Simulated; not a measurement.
Th LI, 40 electrons, occupied as [Kr] 4d2 5p2 (not the ground configuration).

All-electron calculation, scalar-relativistic Kohn-Sham, Wu-Cohen GGA, spin-polarised, spherical densities, point nucleus; open shells are filled with parallel spins first (spin-orbit coupling, left out, can overturn this in heavy ions). Program: a radial shooting solver on a logarithmic mesh with Libxc functionals.

Energy parts (eV):
part                       energy
total                  -668861.66
kinetic                 788902.18
electron-nucleus      -1580725.68
Hartree                 132328.94
exchange-correlation     -9367.09

Orbitals (lengths in bohr, moments of r in powers of bohr; r(max) is where P^2 peaks; r(90%) holds 90 % of the orbital's charge):
orbital,occ.,eigenvalue (eV),r(max),r(90%),<r^4>,<1/r>
1s up,1,-112673.1,0.008438,0.0260,2.194e-07,118.3
1s down,1,-112671.8,0.008438,0.0260,2.193e-07,118.3
2s up,1,-23027.94,0.04990,0.0923,0.00003027,27.86
2s down,1,-23024.26,0.04990,0.0923,0.00003027,27.86
2p up,3,-19692.21,0.04242,0.0896,0.00002701,23.50
2p down,3,-19688.67,0.04242,0.0896,0.00002700,23.50
3s up,1,-7645.733,0.1404,0.221,0.001018,10.41
3s down,1,-7643.090,0.1404,0.221,0.001017,10.41
3p up,3,-6708.339,0.1424,0.230,0.001174,9.184
3p down,3,-6705.414,0.1424,0.230,0.001171,9.185
3d up,5,-5895.327,0.1159,0.215,0.0008778,8.540
3d down,5,-5891.711,0.1160,0.215,0.0008763,8.540
4s up,1,-3516.934,0.2991,0.431,0.01505,4.989
4s down,1,-3506.949,0.2990,0.430,0.01502,4.990
4p up,3,-3173.013,0.3132,0.454,0.01841,4.518
4p down,3,-3162.921,0.3132,0.453,0.01836,4.519
4d up,2,-2850.692,0.3073,0.459,0.01886,4.213
4d down,0,-2840.507,0.3072,0.458,0.01879,4.216
4f up,0,-2561.536,0.2523,0.427,0.01370,3.954
4f down,0,-2552.965,0.2516,0.426,0.01360,3.962
5s up,0,-2002.331,0.5369,0.723,0.1237,2.859
5s down,0,-1988.907,0.5366,0.723,0.1236,2.862
5p up,2,-1846.665,0.5649,0.761,0.1510,2.643
5p down,0,-1833.160,0.5649,0.761,0.1511,2.643

The highest occupied level is 5p up at -1846.7 eV. The configuration is held as typed, so some empty levels lie below it. Summed over all electrons, <r^2> = 2.267 bohr^2, which gives a Langevin (diamagnetic) susceptibility term of -1.8 x 10^-6 cm^3/mol.

The calculation behind this took 0.25 s of wall time on one thread (processor not recorded).
